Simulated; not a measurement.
Values are calculated unless marked as measured or tabulated.
Ionisation ladder of bromine, from Br13+ to Br21+. Each ion is in the ground configuration listed by NIST, and IE = E(next ion) - E(this ion). Code: a radial shooting solver on a logarithmic mesh with Libxc functionals. Model: scalar-relativistic Kohn-Sham, PBE, spin-polarised, spherical densities, finite nucleus; open shells are filled with parallel spins first; Fermi nuclear charge, rms radius 4.1629 fm.

\begin{tabular}{lrrrrrrr}
species & configuration & E (hartree) & IE, Delta-SCF (eV) & <r> HOMO (bohr) & IE, NIST (eV) & kind & error (eV) \\ \hline
Br13+ & [Ar] 3d4 & -2529.76278 & 437.55 & 0.483 & 436 & theory & +1.5 \\
Br14+ & [Ar] 3d3 & -2513.68324 & 482.79 & 0.472 & 481 & theory & +1.8 \\
Br15+ & [Ar] 3d2 & -2495.94101 & 529.38 & 0.462 & 530 & theory & -0.6 \\
Br16+ & [Ar] 3d1 & -2476.48666 & 577.21 & 0.452 & 577 & theory & +0.2 \\
Br17+ & [Ar] & -2455.27474 & 720.06 & 0.484 & 716 & semi-emp. & +3.8 \\
Br18+ & [Ne] 3s2 3p5 & -2428.81303 & 764.91 & 0.478 & 761 & semi-emp. & +3.9 \\
Br19+ & [Ne] 3s2 3p4 & -2400.70321 & 809.50 & 0.472 & 810 & semi-emp. & -0.3 \\
Br20+ & [Ne] 3s2 3p3 & -2370.95476 & 869.49 & 0.465 & 870 & semi-emp. & -0.5 \\
Br21+ & [Ne] 3s2 3p2 & -2339.00176 & 917.02 & 0.460 & 921 & semi-emp. & -3.8 \\
\end{tabular}

Reference values: NIST Atomic Spectra Database (exp. = measured, semi-emp. = semi-empirical, theory = theoretical value adopted there). Errors are taken from the NIST values before rounding. The ionisation energy per charge of the ion left behind rises most, in proportion, at Br17+ ([Ar]), from 33.953 to 40.003 eV. Against the entries that are not theoretical the mean signed error is +0.1 % and the largest +0.5 %. Open shells are spherical and high-spin; term and fine-structure splittings are not resolved.

Run times: 10 timed runs behind this took 0.11 to 3.5 s of wall time each (median 0.12 s), on one thread (processor not recorded).
